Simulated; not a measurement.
`N[SiH2][SiH2]N` + `CS[SiH2]N` → `CS[SiH2][SiH2]N` + `N[SiH2]N`  (redistribution)

Program: an electronic-structure code. Geometries: PBE0-D4/def2-TZVP. ΔE: electronic, gas phase. CCSD(T)/CBS adds triple-zeta CCSD(T) − MP2 to the extrapolated MP2 energy (def2 sets, frozen cores). This one scheme is used for every species. Functionals use def2-TZVPP. B3LYP here is the variant with VWN-RPA as its local correlation; programs differ in this. One conformer a species, not always the lowest.

```
             level  ΔE (kJ/mol)  difference from CCSD(T)/CBS
            PBE-D4        -15.4                          2.3
         r2SCAN-D4        -16.8                          0.9
           PBE0-D4        -16.6                          1.1
          B3LYP-D4        -16.4                          1.3
           ωB97X-V        -15.0                          2.7
           ωB97M-V        -15.9                          1.8
            B2PLYP        -14.4                          3.3
               PBE        -13.3                          4.4
            r2SCAN        -16.1                          1.6
              PBE0        -14.5                          3.2
             B3LYP        -12.9                          4.8
     HF/def2-TZVPP        -13.9                          3.8
    MP2/def2-TZVPP        -16.7                          1.0
SCS-MP2/def2-TZVPP        -15.4                          2.3
   CCSD/def2-TZVPP        -15.3                          2.4
CCSD(T)/def2-TZVPP        -15.6                          2.1
     HF/def2-QZVPP        -14.3                          3.4
    MP2/def2-QZVPP        -18.0                         -0.3
SCS-MP2/def2-QZVPP        -16.6                          1.1
      HF/CBS(def2)        -14.3                          3.4
     MP2/CBS(def2)        -18.8                         -1.1
    CCSD/CBS(def2)        -17.4                          0.3
       CCSD(T)/CBS        -17.7                            0
```

Largest T1 diagnostic among the species: 0.011.

The D4 term adds −3.4 kJ/mol with B3LYP and −2.0 kJ/mol with PBE0; it sums over pairs of atoms, weighted by their polarisabilities, and B3LYP, whose exchange is more repulsive, gets the larger term.

CCSD(T)/CBS has its own doubt, a few kJ/mol and more with outer-core shells, so smaller differences from it don't rank the levels.

Wall-clock times of runs on species here (9 to 14 atoms): PBE-D4/def2-TZVPP single point (4 runs), 1.2 to 3.4 s each on 2 to 4 threads, plus one NVIDIA H100 GPU for one of the runs; B97M-V/def2-TZVPP single point (3 runs), 3.2 to 7 s each on 2 to 4 threads; MP2/def2-QZVPP single point (3 runs), 6.5 to 11 s each on 2 to 4 threads, plus one NVIDIA H100 GPU for one of the runs; PBE0-D4/def2-TZVP vibrational analysis (3 runs), 53 to 68 s each on 2 to 4 threads. They ran on AMD EPYC 7R13 or Intel Xeon 6975P-C. The hosts and some GPUs were shared, so the times are rough. The program was a development build.
